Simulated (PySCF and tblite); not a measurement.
Results of a calculation; reference values are marked as such.
Stationary points of C7H7O (charge +1) at GFN2-xTB, in Å:

Structure A

```
 1 O     0.080   -2.322    1.926
 2 C    -0.661   -1.683    1.140
 3 C    -0.285   -0.544    0.345
 4 C     0.213   -0.725   -0.954
 5 C     0.553    0.376   -1.714
 6 C     0.404    1.660   -1.213
 7 C    -0.089    1.837    0.069
 8 C    -0.437    0.754    0.852
 9 H     1.013   -2.024    2.019
10 H    -1.686   -2.070    1.087
11 H     0.323   -1.721   -1.351
12 H     0.938    0.221   -2.710
13 H     0.669    2.513   -1.817
14 H    -0.208    2.830    0.475
15 H    -0.828    0.898    1.846
```

Structure B

```
 1 O     0.201   -1.992    1.487
 2 C    -0.108   -0.761    1.562
 3 C     0.187    0.268    0.652
 4 C     0.915    0.043   -0.546
 5 C     1.174    1.087   -1.399
 6 C     0.725    2.373   -1.091
 7 C     0.009    2.615    0.079
 8 C    -0.261    1.582    0.946
 9 H     0.709   -2.271    0.700
10 H    -0.673   -0.516    2.462
11 H     1.271   -0.946   -0.800
12 H     1.727    0.917   -2.310
13 H     0.935    3.186   -1.770
14 H    -0.332    3.614    0.304
15 H    -0.815    1.760    1.855
```

Level: revPBE/pcSseg-1 + D3(BJ) on GFN2-xTB stationary points, with GFN2-xTB thermal terms.

Which structure is a saddle point, and along which motion?

A: one imaginary mode (336i cm⁻¹ at GFN2-xTB, mostly on H10, H9, C2), along the rotation about the C3–C2 bond (torsion C4–C3–C2–O1 from 0° to 180°, rising).

Give their symmetry and energies above the lowest.

A Cs, 20.9 kcal/mol; B Cs, 0.0 kcal/mol.

The ion is treated without a counter-ion.

Run time: the run behind this (15 atoms in its input) needed 72 s on one thread of Arm Neoverse V1, with a peak memory of 0.67 GiB. The host was shared, so the time is rough.
